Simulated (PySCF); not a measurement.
The PySCF input:
```python
from pyscf import gto, scf, dft

mol = gto.Mole()
mol.atom = '''
    O     1.106653    0.286529   -0.444653
    C     0.054038    0.305313    0.208346
    H    -0.185281    1.234223    0.874986
    C    -1.032784   -0.526863    0.165085
    H    -1.948497   -0.406050    0.685971
    H    -0.917357   -1.460538   -0.462468
'''
mol.basis = 'def2-svp'
mol.charge = 0
mol.spin = 1
mol.verbose = 4
mol.build()

mf = dft.UKS(mol)
mf.xc = 'tpss'
mf.kernel()
g = mf.nuc_grad_method()
grad = g.kernel()
```

Problem. What dipole moment does TPSS/def2-SVP, gradient in PySCF give?

Solution. 2.75 D

Problem. What is the computed number of basis functions (TPSS/def2-SVP, gradient)?

Solution. 57

Problem. What <S^2> does TPSS/def2-SVP, gradient give?

Solution. 0.764

Problem. Estimate the nuclear repulsion energy that TPSS/def2-SVP, gradient returns for this input.

Solution. 63.7034 Eh

These values belong to the state on which the SCF converged, which isn't shown to be the lowest.
